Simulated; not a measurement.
Program: an electronic-structure code. Geometries: PBE0-D4/def2-TZVP. ΔE: electronic, gas phase. CCSD(T)/CBS is the MP2 limit (def2-TZVPP, def2-QZVPP) plus CCSD(T) − MP2 in def2-TZVPP, frozen cores. DFT in def2-TZVPP. HSE06 is defined as in plane-wave codes. For Ga, Se outer-core shells are correlated without core-valence functions, which leaves a few kJ/mol of doubt a bond. Scalar relativity is left out up to krypton. One conformer a species, not always the lowest.

`[SH][Ga]([Cl])[Cl]` + `OC(F)=[Se]` → `[F][Ga]([Cl])[Cl]` + `OC(S)=[Se]`  (redistribution)

`[SH][Ga]([Cl])[Cl]`:

```xyz
5

S     1.640    0.565   -0.228
Ga   -0.343   -0.327   -0.210
Cl   -0.882   -1.763   -1.674
Cl   -1.785    0.207    1.259
H     1.370    1.319    0.853
```

`OC(F)=[Se]`:

```xyz
5

O    -0.229   -0.986    0.280
C     0.273    0.210    0.090
F     1.375    0.307    0.785
Se   -0.376    1.511   -0.915
H    -1.043   -1.041   -0.240
```

`[F][Ga]([Cl])[Cl]`:

```xyz
4

F    -1.640    0.252   -0.695
Ga   -0.060    0.009   -0.025
Cl    0.125   -1.212    1.678
Cl    1.574    0.951   -0.958
```

`OC(S)=[Se]`:

Cartesian coordinates in Å:
```
O -0.971 -0.619 -0.814
C -0.028 -0.001 -0.115
S -0.185 -0.428 1.559
Se 1.184 1.087 -0.842
H -0.853 -0.359 -1.741
H 0.854 0.320 1.953
```

```tsv
level	ΔE (kJ/mol)
PBE	-5.3
r2SCANh	-4.6
HSE06	-1.6
CAM-B3LYP	-6.3
```

(1) What does CCSD(T)/CBS give? (Estimate.)

Largest T1 diagnostic among the species: 0.017.

## Answers

(1) The program gave: -11.9 kJ/mol. The listed levels differ from it by 6.6, 7.3, 10.3, 5.6 kJ/mol.

From PBE to PBE0 (25 % exact exchange), in def2-TZVPP and without D4, ΔE moves by +3.8 kJ/mol. Leaving LDA and LC-ωPBE aside and taking each functional with its dispersion term where it has one, the values, not all of them listed here, spread over 12.0 kJ/mol, from B2PLYP to HSE06-D4. LDA lies +6.8 kJ/mol from PBE without D4. In def2-TZVPP, CCSD(T) changes the Hartree–Fock value by −11.3 kJ/mol (the triples alone add −2.0 kJ/mol) and MP2 changes it by −19.5 kJ/mol.

CCSD(T)/CBS has its own doubt, a few kJ/mol and more with outer-core shells, so smaller differences from it don't rank the levels.

Wall-clock times of runs on species here (4 to 6 atoms): LC-wPBE/def2-TZVPP single point (3 runs), 1.7 to 2.5 s each on 2 threads; PBE0-D4/def2-TZVPP single point (4 runs), 2.3 to 5.5 s each on 2 threads; HSE06-D4/def2-TZVPP single point, 6 s on 2 threads; MP2/def2-QZVPP single point (3 runs), 14 to 22 s each on 2 threads; CCSD(T)/def2-TZVPP single point (4 runs), 1.5 s to 1.7 min each on 2 threads, plus one NVIDIA H100 GPU for one of the runs; PBE0-D4/def2-TZVP vibrational analysis (4 runs), 30 s to 2.1 min each on 2 threads. They ran on various AMD EPYC and Arm Neoverse processors (where recorded). Some hosts and some GPUs were shared, so the times are rough. The program was a development build.
